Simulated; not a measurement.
Results of a calculation; reference values are marked as such.
V19+, configuration [He] 2s1 3s1 (not the ground configuration).

Code: a radial shooting solver on a logarithmic mesh with Libxc functionals. Model: non-relativistic Kohn-Sham, revTPSS, spin-polarised, spherical densities, point nucleus; open shells are filled with parallel spins first; meta-GGA in the generalised Kohn-Sham scheme.

Energy parts (hartree):
| part | energy |
|---|---|
| total | -595.55766 |
| kinetic | 595.48835 |
| electron-nucleus | -1219.37716 |
| Hartree | 45.66591 |
| exchange-correlation | -17.33476 |

Orbitals (lengths in bohr, moments of r in powers of bohr; <r^-3> diverges for s and p1/2; r(max) is where P^2 peaks):
orbital  occ.  eigenvalue (hartree)  <1/r>  <r^-3>   r(max)      <r>
1s up       1             -239.1429  22.67       -  0.04397  0.06643
1s down     1             -238.8855  22.65       -  0.04401  0.06644
2s up       1             -54.38080  5.390       -   0.2388   0.2762
3s up       1             -23.02171  2.304       -   0.6146   0.6406

The highest occupied level is 3s up at -626.45 eV. Spin moment in Bohr magnetons: 2. The density falls to 0.001 e/bohr^3 at r = 1.36 bohr. Virial ratio -V/T = 2.00012. The spin density at the nucleus is 544.2 e/bohr^3 (1s 6.7, 2s 422.8, 3s 114.7), a Fermi contact field of 2.85e+04 T.

Empty levels of this run are not shown, since the potential may be unsettled where no density lies.

Timing: the calculation behind this took 0.23 s (wall time) on one thread (processor not recorded).
